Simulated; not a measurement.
Species: Fr I. Configuration: [Rn] 7s1. All-electron calculation, non-relativistic Kohn-Sham, PBE, spin-polarised, spherical densities, point nucleus; open shells are filled with parallel spins first (spin-orbit coupling, left out, can overturn this in heavy ions); relativity is left out, which matters for an element this heavy. Program: a radial shooting solver on a logarithmic mesh with Libxc functionals.

Radial electron density D(r) = 4 pi r^2 rho(r):

```
   r/bohr * D(r) (the largest magnitude, 159, reaches the edge; | marks zero)
  0.00218 |      *
 0.002559 |        *
 0.003027 |          *
 0.003581 |             *
 0.004236 |                 *
 0.004971 |                    *
  0.00588 |                         *
 0.006956 |                             *
 0.008162 |                                 *
 0.009656 |                                    *
  0.01142 |                                     *
  0.01351 |                                      *
  0.01586 |                                     *
  0.01876 |                                    *
  0.02219 |                                   *
  0.02604 |                                    *
   0.0308 |                                       *
  0.03644 |                                             *
   0.0431 |                                                   *
  0.05058 |                                                      *
  0.05983 |                                                     *
  0.07078 |                                                 *
  0.08306 |                                              *
  0.09825 |                                              *
   0.1162 |                                                  *
   0.1375 |                                                    *
   0.1613 |                                                *
   0.1909 |                                       *
   0.2258 |                                *
   0.2649 |                                 *
   0.3134 |                                     *
   0.3708 |                                   *
   0.4386 |                          *
   0.5147 |                 *
   0.6088 |           *
   0.7202 |          *
   0.8452 |         *
   0.9998 |       *
    1.183 |    *
    1.399 |  *
    1.642 | *
    1.942 | *
    2.297 | *
    2.696 |*
    3.189 |*
    3.773 *
    4.463 *
    5.237 *
    6.195 *
    7.329 *
      8.6 *
    10.17 *
    12.03 *
    14.24 *
    16.71 *
```

D(r) has 4 maxima, at r = 0.0130, 0.0535, 0.135, 0.331 bohr, and minima at 0.0224, 0.0900, 0.241 bohr, inside which lie 1.92, 11.45, 30.76 electrons.

The calculation behind this took 0.45 s (wall time) on one thread (processor not recorded).
